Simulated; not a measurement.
The numbers below are computed, except where a source is named.
Kinetic energies: the exact non-interacting value of the Kohn-Sham orbitals and orbital-free approximations, in hartree. Species: In3+ [Kr] 4d10; Cm+ [Rn] 5f7 7s2; Si2+ [Ne] 3s2; Rg [Rn] 5f14 6d10 7s1; Ne [Ne]. Level of theory: non-relativistic Kohn-Sham, r2SCAN, spin-polarised, spherical densities, point nucleus; meta-GGA in the generalised Kohn-Sham scheme (a radial shooting solver on a logarithmic mesh with Libxc functionals). Every spin shell is full or empty, so the densities are truly spherical. Functionals are evaluated on that one density, not self-consistently.

[
 {"functional": "exact", "In3+": "5738.54", "Cm+": "28392.1", "Si2+": "288.053", "Rg": "40075.5", "Ne": "128.640"},
 {"functional": "Thomas-Fermi", "In3+": "5433.9", "Cm+": "27162", "Si2+": "266.38", "Rg": "38417", "Ne": "117.73"},
 {"functional": "von Weizsacker", "In3+": "2402.8", "Cm+": "9456.2", "Si2+": "183.21", "Rg": "12705", "Ne": "90.439"},
 {"functional": "TF + vW/9", "In3+": "5700.9", "Cm+": "28213", "Si2+": "286.73", "Rg": "39829", "Ne": "127.78"},
 {"functional": "TF + vW/5", "In3+": "5914.4", "Cm+": "29053", "Si2+": "303.02", "Rg": "40958", "Ne": "135.81"},
 {"functional": "LC94", "In3+": "5743.6", "Cm+": "28406", "Si2+": "288.64", "Rg": "40095", "Ne": "128.51"},
 {"functional": "revAPBEK", "In3+": "5757.1", "Cm+": "28446", "Si2+": "290.15", "Rg": "40145", "Ne": "129.30"},
 {"functional": "Pearson", "In3+": "5686.4", "Cm+": "28175", "Si2+": "283.17", "Rg": "39781", "Ne": "125.45"},
 {"functional": "LKT", "In3+": "6851.1", "Cm+": "32619", "Si2+": "381.72", "Rg": "45722", "Ne": "175.83"}
]

Timing: 5 timed runs behind this took 0.1 to 0.49 s of wall time each (median 0.17 s), on one thread (processor not recorded).
